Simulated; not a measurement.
Species: Cm LXII. Configuration: [Ar] 3d9.5 4s2 4p5 5s0.5 (fractional occupations, a model configuration). Calculated with a radial shooting solver on a logarithmic mesh with Libxc functionals: scalar-relativistic Kohn-Sham, SOGGA, spin-polarised, spherical densities, point nucleus; open shells are filled with parallel spins first (spin-orbit coupling, left out, can overturn this in heavy ions).

Radial electron density D(r) = 4 pi r^2 rho(r):

```
   r/bohr * D(r) (the largest magnitude, 187, reaches the edge; | marks zero)
0.0005213 |   *
0.0005925 |   *
0.0006681 |    *
0.0007593 |     *
 0.000863 |      *
 0.000973 |       *
 0.001106 |        *
 0.001257 |          *
 0.001417 |           *
 0.001611 |             *
 0.001831 |                *
 0.002064 |                  *
 0.002346 |                    *
 0.002666 |                       *
 0.003006 |                          *
 0.003417 |                             *
 0.003883 |                               *
 0.004378 |                                  *
 0.004976 |                                    *
 0.005656 |                                      *
 0.006377 |                                       *
 0.007247 |                                        *
 0.008237 |                                        *
 0.009287 |                                        *
  0.01056 |                                       *
    0.012 |                                     *
  0.01353 |                                    *
  0.01537 |                                   *
  0.01747 |                                   *
   0.0197 |                                     *
  0.02239 |                                        *
  0.02545 |                                            *
  0.02869 |                                                *
  0.03261 |                                                    *
  0.03706 |                                                      *
  0.04179 |                                                      *
   0.0475 |                                                   *
  0.05398 |                                              *
  0.06086 |                                          *
  0.06917 |                                       *
  0.07862 |                                       *
  0.08864 |                                           *
   0.1007 |                                              *
   0.1145 |                                                *
   0.1291 |                                            *
   0.1467 |                                     *
   0.1668 |                           *
    0.188 |                   *
   0.2137 |               *
   0.2429 |             *
   0.2739 |            *
   0.3113 |         *
   0.3538 |      *
   0.3989 |   *
   0.4533 | *
   0.5152 |*
   0.5809 *
   0.6603 *
   0.7504 *
   0.8461 *
   0.9616 *
    1.093 *
```

D(r) has 3 maxima, at r = 0.00785, 0.0389, 0.112 bohr, and minima at 0.0161, 0.0720 bohr, inside which lie 1.83, 10.71 electrons.

Timing: the calculation behind this took 0.25 s of wall time on one thread (processor not recorded).
